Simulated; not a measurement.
Results of a calculation; reference values are marked as such.
Species: No76+. Configuration: [Ar] 3d8 (the NIST ground configuration). Code: a radial shooting solver on a logarithmic mesh with Libxc functionals. Model: scalar-relativistic Kohn-Sham, SCAN, spin-polarised, spherical densities, finite nucleus; open shells are filled with parallel spins first (spin-orbit coupling, left out, can overturn this in heavy ions); meta-GGA in the generalised Kohn-Sham scheme; Fermi nuclear charge, rms radius 5.9 fm (estimated from 0.836 A^(1/3) + 0.57 fm).

Radial electron density D(r) = 4 pi r^2 rho(r):

```
   r/bohr * D(r) (the largest magnitude, 197, reaches the edge; | marks zero)
0.0004929 |    *
 0.000547 |    *
0.0006118 |     *
0.0006788 |      *
0.0007593 |       *
0.0008425 |        *
0.0009349 |         *
 0.001046 |          *
  0.00116 |            *
 0.001298 |             *
  0.00144 |               *
 0.001598 |                 *
 0.001787 |                   *
 0.001983 |                     *
 0.002218 |                       *
 0.002461 |                          *
 0.002731 |                            *
 0.003055 |                              *
 0.003389 |                                 *
 0.003791 |                                   *
 0.004207 |                                     *
 0.004668 |                                      *
 0.005221 |                                        *
 0.005793 |                                         *
 0.006479 |                                         *
  0.00719 |                                         *
 0.007978 |                                         *
 0.008923 |                                        *
 0.009901 |                                       *
  0.01107 |                                     *
  0.01229 |                                    *
  0.01363 |                                   *
  0.01525 |                                   *
  0.01692 |                                    *
  0.01878 |                                     *
    0.021 |                                        *
   0.0233 |                                           *
  0.02607 |                                               *
  0.02892 |                                                   *
  0.03209 |                                                     *
   0.0359 |                                                      *
  0.03983 |                                                     *
  0.04455 |                                                  *
  0.04943 |                                              *
  0.05485 |                                          *
  0.06135 |                                      *
  0.06808 |                                    *
  0.07614 |                                     *
  0.08449 |                                      *
  0.09375 |                                         *
   0.1049 |                                          *
   0.1164 |                                         *
   0.1301 |                                    *
   0.1444 |                              *
   0.1602 |                      *
   0.1792 |              *
   0.1989 |        *
   0.2224 |   *
   0.2468 | *
   0.2739 |*
   0.3063 *
   0.3399 *
   0.3802 *
   0.4218 *
```

D(r) has 3 maxima, at r = 0.00680, 0.0359, 0.106 bohr, and minima at 0.0149, 0.0709 bohr, inside which lie 1.83, 10.97 electrons.

Cost: the run behind this took 0.14 s of wall time on one thread (processor not recorded).
